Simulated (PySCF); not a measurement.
Ligand exchange on a metal centre used in film growth or etching (Mo NH2-CH3). Isolated molecules, 0 K electronic values unless said otherwise. One relaxed conformer stands for each flexible species; it need not be the lowest.

All values below come from B3LYP-D3(BJ)/def2-TZVP // BP86-D3(BJ)/def2-SVP (PySCF 2.14.0). All candidates: neutral, multiplicity 1. B3LYP has the VWN-RPA correlation part, as in Gaussian. 

The HOMO is -6.80 eV and the HOMO–LUMO gap comes out as 4.44 eV. The LUMO is -2.37 eV.

Q: Identify which member has these values.
A) [Mo(NH2)4(CH3)2]
B) [Mo(NH2)3(CH3)3]
C) [Mo(NH2)5(CH3)]
D) [Mo(CH3)6]

A: D, [Mo(CH3)6]. The others give [Mo(NH2)3(CH3)3]: -6.48 eV, 3.91 eV, -2.57 eV; [Mo(NH2)4(CH3)2]: -6.08 eV, 3.89 eV, -2.19 eV; [Mo(NH2)5(CH3)]: -5.95 eV, 3.98 eV, -1.98 eV
